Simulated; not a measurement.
Nudged elastic band run: GeH$_{5}$

Input file:

```yaml
crystal:
  periodic: [false, false, false]
  atoms:
    - { symbol: H, position_ang: [0.008072, -0.799003, -0.250032] }
    - { symbol: Ge, position_ang: [0.004457, 0.680526, 0.203353] }
    - { symbol: H, position_ang: [-0.023765, -3.404655, -1.016242] }
    - { symbol: H, position_ang: [-1.349222, 1.334397, -0.168053] }
    - { symbol: H, position_ang: [1.156607, 1.434423, -0.506247] }
    - { symbol: H, position_ang: [0.20385, 0.754412, 1.737222] }
magnetization:
  spin_polarized: true
  initial_magnetization: 1
basis:
  gaussian: { orbitals: def2-SVP }
hamiltonian:
  xc: pbe
  dispersion: d4
neb:
  order_check: false
  images: 7
  f_tol: 0.05
  max_iterations: 60
  final_atoms:
    - { symbol: H, position_ang: [-0.03100797, -2.03144548, -0.58138872] }
    - { symbol: Ge, position_ang: [0.23863065, 0.94307805, 0.08140821] }
    - { symbol: H, position_ang: [-0.31421804, -2.74821243, -0.57230964] }
    - { symbol: H, position_ang: [-1.24665855, 1.09089476, -0.35556841] }
    - { symbol: H, position_ang: [1.0174503, 2.27260278, -0.1329748] }
    - { symbol: H, position_ang: [0.3358026, 0.47318231, 1.56083435] }
  initial_path:
    images:
      - { positions_ang: [[0.008072, -0.799003, -0.250032], [0.004457, 0.680526, 0.203353], [-0.023765, -3.404655, -1.016242], [-1.349222, 1.334397, -0.168053], [1.156607, 1.434423, -0.506247], [0.20385, 0.754412, 1.737222]] }
      - { positions_ang: [[0.00814276, -0.95111002, -0.29600032], [0.05447984, 0.64336457, 0.14965742], [-0.07464446, -3.1400345, -0.89260269], [-1.31989494, 1.24785724, -0.19413338], [1.12112119, 1.52817603, -0.44863294], [0.21079461, 0.67184667, 1.68171291]] }
      - { positions_ang: [[0.00821353, -1.10321704, -0.34196863], [0.10450267, 0.60620315, 0.09596184], [-0.12552391, -2.875414, -0.76896339], [-1.29056789, 1.16131749, -0.22021375], [1.08563539, 1.62192907, -0.39101888], [0.21773921, 0.58928133, 1.62620382]] }
      - { positions_ang: [[0.00828429, -1.25532405, -0.38793695], [0.15452551, 0.56904172, 0.04226625], [-0.17640337, -2.6107935, -0.64532408], [-1.26124083, 1.07477773, -0.24629413], [1.05014958, 1.7156821, -0.33340482], [0.22468382, 0.506716, 1.57069472]] }
      - { positions_ang: [[0.00835506, -1.40743107, -0.43390526], [0.20454834, 0.5318803, -0.01142933], [-0.22728283, -2.346173, -0.52168477], [-1.23191378, 0.98823798, -0.27237451], [1.01466378, 1.80943513, -0.27579076], [0.23162843, 0.42415066, 1.51518563]] }
      - { positions_ang: [[-0.0014857, -1.56343467, -0.47077613], [0.21306892, 0.63467974, 0.01178006], [-0.24901663, -2.44668285, -0.53434099], [-1.23559997, 1.01390217, -0.29317298], [1.01536041, 1.92522705, -0.24008677], [0.25767197, 0.43640857, 1.52659781]] }
      - { positions_ang: [[-0.01132645, -1.71943827, -0.50764699], [0.22158949, 0.73747917, 0.03498944], [-0.27075043, -2.54719271, -0.54699721], [-1.23928616, 1.03956637, -0.31397146], [1.01605704, 2.04101896, -0.20438278], [0.28371552, 0.44866649, 1.53800999]] }
      - { positions_ang: [[-0.02116721, -1.87544187, -0.54451785], [0.23011007, 0.84027861, 0.05819883], [-0.29248424, -2.64770257, -0.55965343], [-1.24297235, 1.06523056, -0.33476993], [1.01675367, 2.15681087, -0.16867879], [0.30975906, 0.4609244, 1.54942217]] }
      - { positions_ang: [[-0.03100797, -2.03144548, -0.58138872], [0.23863065, 0.94307805, 0.08140821], [-0.31421804, -2.74821243, -0.57230964], [-1.24665855, 1.09089476, -0.35556841], [1.0174503, 2.27260278, -0.1329748], [0.3358026, 0.47318231, 1.56083435]] }
```

Run as:

```bash
$ dft run input.yaml --threads 1 --pin off --max-ram 2048MiB --backend cpu --events-out ev --progress --plain --runs-dir out
```

Output, in part (warnings, iteration lines, the closing report on the highest movable image, with atoms numbered from 0):

```
NEB end point (image 0): max|allowed force component| = 2.183e-2 eV/Å (the criterion of neb.relax_end_points is 1.000e-2)
NEB end point (image 8): max|allowed force component| = 6.344e-3 eV/Å (the criterion of neb.relax_end_points is 1.000e-2)
NEB iter   1: max|band force component| = 2.706e0 eV/Å  barrier→ = 0.5265 eV  barrier← = 1.2522 eV  Δτ_max = 0.2000 Å  (234 SCF iters)
NEB iter   2: max|band force component| = 1.482e0 eV/Å  barrier→ = 0.1419 eV  barrier← = 0.8676 eV  Δτ_max = 0.2000 Å  (188 SCF iters)
NEB iter   3: max|band force component| = 2.309e0 eV/Å  barrier→ = 0.1288 eV  barrier← = 0.8545 eV  Δτ_max = 0.0996 Å  (177 SCF iters)
NEB iter   4: max|band force component| = 3.915e-1 eV/Å  barrier→ = 0.0134 eV  barrier← = 0.7390 eV  CI = image 2  Δτ_max = 0.1872 Å  (177 SCF iters)
NEB iter   5: max|band force component| = 1.202e-1 eV/Å  barrier→ = 0.0130 eV  barrier← = 0.7387 eV  CI = image 2  Δτ_max = 0.1486 Å  (181 SCF iters)
NEB iter   6: max|band force component| = 1.991e-1 eV/Å  barrier→ = 0.0131 eV  barrier← = 0.7388 eV  CI = image 2  Δτ_max = 0.0745 Å  (165 SCF iters)
NEB iter   7: max|band force component| = 8.463e-2 eV/Å  barrier→ = 0.0129 eV  barrier← = 0.7386 eV  CI = image 2  Δτ_max = 0.0489 Å  (166 SCF iters)
NEB iter   8: max|band force component| = 4.597e-2 eV/Å  barrier→ = 0.0124 eV  barrier← = 0.7381 eV  CI = image 2  Δτ_max = 0.0000 Å  (349 SCF iters)
Total energy: -56580.43672242 eV, -2079.2926979513 hartree
Atom 0 at     0.045060    -0.943420    -0.324420 Å, force    -0.003479     0.006584     0.004893 eV/Å
Atom 1 at     0.007694     0.542051     0.158651 Å, force     0.017298     0.008760    -0.011164 eV/Å
Atom 2 at    -0.036385    -2.689626    -0.788767 Å, force     0.002943    -0.002024    -0.003047 eV/Å
Atom 3 at    -1.359490     1.166663    -0.213548 Å, force    -0.000367     0.000905    -0.000038 eV/Å
Atom 4 at     1.146503     1.339316    -0.526916 Å, force    -0.016562    -0.014926     0.008951 eV/Å
Atom 5 at     0.196618     0.585116     1.695000 Å, force     0.000166     0.000700     0.000405 eV/Å
Dipole moment:     0.000082     0.026564     0.008009 e Å
```

The forces met the threshold. A vibrational analysis at the climbing image gives one clearly imaginary mode, 240i cm⁻¹: a first-order saddle point.

Final band (atoms are numbered from 1 in the order of the input):

```tsv
image	path coordinate (Å)	energy (kJ/mol)	H1–Ge2 (Å)	H1–H3 (Å)
0	0.00	0.0	1.55	2.72
1	0.42	0.4	1.55	2.28
2	0.84	1.2	1.56	1.81
3	1.30	-10.2	1.73	1.20
4	1.75	-61.2	2.28	0.80
5	2.21	-67.8	2.68	0.78
6	2.66	-69.6	3.04	0.77
7	3.12	-69.9	3.13	0.77
8	3.57	-70.0	3.06	0.77
```

Run time: 78 s on 1 thread of Arm Neoverse V2 (shared host), peak memory 0.12 GiB.
